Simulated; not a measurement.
No III, 100 electrons, occupied as [Rn] 5f14 (the NIST ground configuration).

Method: non-relativistic Kohn-Sham, exchange-only LDA, spin-polarised, spherical densities, point nucleus; relativity is left out, which matters for an element this heavy; computed with a radial shooting solver on a logarithmic mesh with Libxc functionals.

Energy parts (hartree):
part                   energy
total             -32771.7255
kinetic            32771.7255
electron-nucleus  -77781.4613
Hartree            12732.1510
exchange            -494.1406

Orbitals (lengths in bohr, moments of r in powers of bohr):
[
 {"orbital": "1s", "occ.": "2", "eigenvalue (hartree)": "-4571.683", "<r^2>": "0.0002933", "<1/r>": "101.4", "<r^4>": "2.164e-07"},
 {"orbital": "2s", "occ.": "2", "eigenvalue (hartree)": "-809.7401", "<r^2>": "0.004468", "<1/r>": "24.15", "<r^4>": "0.00003328"},
 {"orbital": "2p", "occ.": "6", "eigenvalue (hartree)": "-786.3648", "<r^2>": "0.003270", "<1/r>": "24.21", "<r^4>": "0.00002049"},
 {"orbital": "3s", "occ.": "2", "eigenvalue (hartree)": "-210.9772", "<r^2>": "0.02650", "<1/r>": "9.598", "<r^4>": "0.001036"},
 {"orbital": "3p", "occ.": "6", "eigenvalue (hartree)": "-199.2326", "<r^2>": "0.02404", "<1/r>": "9.573", "<r^4>": "0.0008888"},
 {"orbital": "3d", "occ.": "10", "eigenvalue (hartree)": "-177.2133", "<r^2>": "0.01801", "<1/r>": "9.538", "<r^4>": "0.0005544"},
 {"orbital": "4s", "occ.": "2", "eigenvalue (hartree)": "-56.03710", "<r^2>": "0.1150", "<1/r>": "4.436", "<r^4>": "0.01860"},
 {"orbital": "4p", "occ.": "6", "eigenvalue (hartree)": "-50.40984", "<r^2>": "0.1141", "<1/r>": "4.368", "<r^4>": "0.01869"},
 {"orbital": "4d", "occ.": "10", "eigenvalue (hartree)": "-39.84088", "<r^2>": "0.1103", "<1/r>": "4.234", "<r^4>": "0.01836"},
 {"orbital": "4f", "occ.": "14", "eigenvalue (hartree)": "-25.02035", "<r^2>": "0.09762", "<1/r>": "4.035", "<r^4>": "0.01620"},
 {"orbital": "5s", "occ.": "2", "eigenvalue (hartree)": "-12.41601", "<r^2>": "0.4612", "<1/r>": "2.127", "<r^4>": "0.2969"},
 {"orbital": "5p", "occ.": "6", "eigenvalue (hartree)": "-10.09235", "<r^2>": "0.4948", "<1/r>": "2.039", "<r^4>": "0.3479"},
 {"orbital": "5d", "occ.": "10", "eigenvalue (hartree)": "-5.94521", "<r^2>": "0.5907", "<1/r>": "1.841", "<r^4>": "0.5233"},
 {"orbital": "5f", "occ.": "14", "eigenvalue (hartree)": "-1.00614", "<r^2>": "1.144", "<1/r>": "1.364", "<r^4>": "2.701"},
 {"orbital": "6s", "occ.": "2", "eigenvalue (hartree)": "-1.91817", "<r^2>": "2.465", "<1/r>": "0.8666", "<r^4>": "8.893"},
 {"orbital": "6p", "occ.": "6", "eigenvalue (hartree)": "-1.29694", "<r^2>": "3.191", "<1/r>": "0.7585", "<r^4>": "15.52"}
]

The highest occupied level is 5f at -27.378 eV. Virial ratio -V/T = 2.00000. The density falls to 0.001 e/bohr^3 at r = 3.50 bohr. Summed over all electrons, <r^2> = 53.68 bohr^2, which gives a Langevin (diamagnetic) susceptibility term of -42.5 x 10^-6 cm^3/mol. The electron density at the nucleus is 7.677e+05 e/bohr^3.

The run behind this took 0.49 s (wall time) on one thread (processor not recorded).
